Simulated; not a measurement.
MoCp(NO)2(CN) (C₆H₅MoN₃O₂). The state is a singlet with charge 0. Geometry PBE-D4/def2-SVP, basis def2-TZVP.

```tsv
atom	x (Å)	y (Å)	z (Å)
Mo1	-0.5979	-0.4296	0.2378
C2	1.7502	-0.0680	0.0347
C3	1.1814	1.1703	0.4637
C4	0.2927	1.6356	-0.5537
C5	0.3154	0.6801	-1.6285
C6	1.2149	-0.3714	-1.2653
H7	2.4690	-0.6753	0.5987
H8	1.3637	1.6592	1.4276
H9	-0.2981	2.5592	-0.5185
H10	-0.2484	0.7524	-2.5670
H11	1.4634	-1.2486	-1.8758
N12	-0.6782	-2.2516	0.4440
O13	-0.6380	-3.4251	0.4804
N14	-2.3636	-0.2859	-0.2423
O15	-3.4505	-0.1450	-0.6649
C16	-0.8482	0.0584	2.2491
N17	-0.9278	0.3855	3.3801
```

```
run  HOMO (eV)  LUMO (eV)
  A      -9.09      -1.47
  B      -7.05      -3.54
  C      -8.29      -2.53
  D      -5.81      -4.22
  E      -6.14      -4.32
  F      -5.94      -4.34
```

In the def2 sets Mo takes a core potential; there is no spin–orbit coupling. Single mean-field runs in def2-TZVP are fitted with def2-universal-jkfit.

**Question.** The runs used BLYP, CAM-B3LYP, PBE, PBE0, r2SCAN, ωB97M-V. Estimate which is which.

**Answer.** A ωB97M-V (range-separated); B PBE0 (25 % exact exchange); C CAM-B3LYP (range-separated); D BLYP (0 % exact exchange); E r2SCAN (0 % exact exchange); F PBE (0 % exact exchange). Exact exchange lowers occupied and raises empty levels; among semilocal functionals meta-GGAs tend to open the gap a little, and such runs are hard to tell apart. The gap grows from 1.59 eV (BLYP) to 7.62 eV (ωB97M-V). The restricted singlet is unstable towards broken spin symmetry in Hartree–Fock (as tested in another run); at ωB97M-V/def2-TZVP, PBE0-D4/def2-TZVP, CAM-B3LYP-D4/def2-TZVP, BLYP-D4/def2-TZVP and others this wasn't settled.

Timing: 6 timed runs behind this (inputs of 17 atoms) took 3 to 6.5 s of wall time each (median 3.4 s), on one NVIDIA H100 GPU, with 2 threads of AMD EPYC 7R13. Of these: BLYP-D4/def2-TZVP single point, 3 s; PBE-D4/def2-TZVP single point, 3.3 s; CAM-B3LYP-D4/def2-TZVP single point, 3.5 s; PBE0-D4/def2-TZVP single point, 3.6 s; wB97M-V/def2-TZVP single point, 6.5 s. This isn't a like-for-like benchmark. The hosts and some GPUs were shared with other jobs. The program was a development build.
